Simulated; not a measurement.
Species: C$_{3}$H$_{12}$Si$_{2}$, net charge 0, singlet state. SMILES: [SiH3]C(CC)[SiH3]

Atoms: C1, C2, C3, Si4, Si5, H6, H7, H8, H9, H10, H11, H12, H13, H14, H15, H16, H17. Bonds: C1-C2, C1-H6, C1-H7, C1-H8, C2-C3, C2-H9, C2-H10, C3-Si4, C3-Si5, C3-H11, Si4-H12, Si4-H13, Si4-H14, Si5-H15, Si5-H16, Si5-H17.

Optimised bond lengths (Å) and angles (degrees) at several levels: HF/def2-TZVP with the program; PBE/def2-TZVP with the program; r2SCAN/def2-TZVP with the program; PBE0/def2-TZVP with the program; wB97X-V/def2-TZVP with the program.

| coordinate | HF/def2-TZVP | PBE/def2-TZVP | r2SCAN/def2-TZVP | PBE0/def2-TZVP | wB97X-V/def2-TZVP |
|---|---|---|---|---|---|
| C1-C2 | 1.527 | … | 1.525 | 1.521 | 1.528 |
| C1-H6 | 1.085 | … | 1.093 | 1.093 | 1.094 |
| C2-C3 | 1.549 | … | 1.546 | 1.539 | 1.546 |
| C2-H9 | 1.087 | … | 1.097 | 1.096 | 1.098 |
| C2-H10 | 1.087 | … | 1.097 | 1.096 | 1.097 |
| C3-Si4 | 1.888 | … | 1.881 | 1.881 | 1.881 |
| C3-Si5 | 1.890 | … | 1.884 | 1.883 | 1.884 |
| C3-H11 | 1.092 | … | 1.100 | 1.100 | 1.101 |
| C2-C1-H6 | 110.5 | 111.0 | 111.0 | 111.0 | 111.0 |
| C2-C1-H7 | 112.1 | 111.8 | 111.7 | 111.8 | 111.7 |
| H6-C1-H7 | 107.5 | 107.6 | 107.6 | 107.5 | 107.6 |
| H6-C1-H8 | 107.9 | 107.8 | 108.0 | 107.8 | 108.0 |
| H7-C1-H8 | 107.7 | … | 107.6 | 107.5 | 107.6 |

### Question
Some entries are withheld; supply them.

### Answer

- C1-C2, PBE/def2-TZVP: 1.530
- C1-H6, PBE/def2-TZVP: 1.100
- C2-C3, PBE/def2-TZVP: 1.548
- C2-H9, PBE/def2-TZVP: 1.104
- C2-H10, PBE/def2-TZVP: 1.104
- C3-Si4, PBE/def2-TZVP: 1.894
- C3-Si5, PBE/def2-TZVP: 1.896
- C3-H11, PBE/def2-TZVP: 1.107
- H7-C1-H8, PBE/def2-TZVP: 107.4
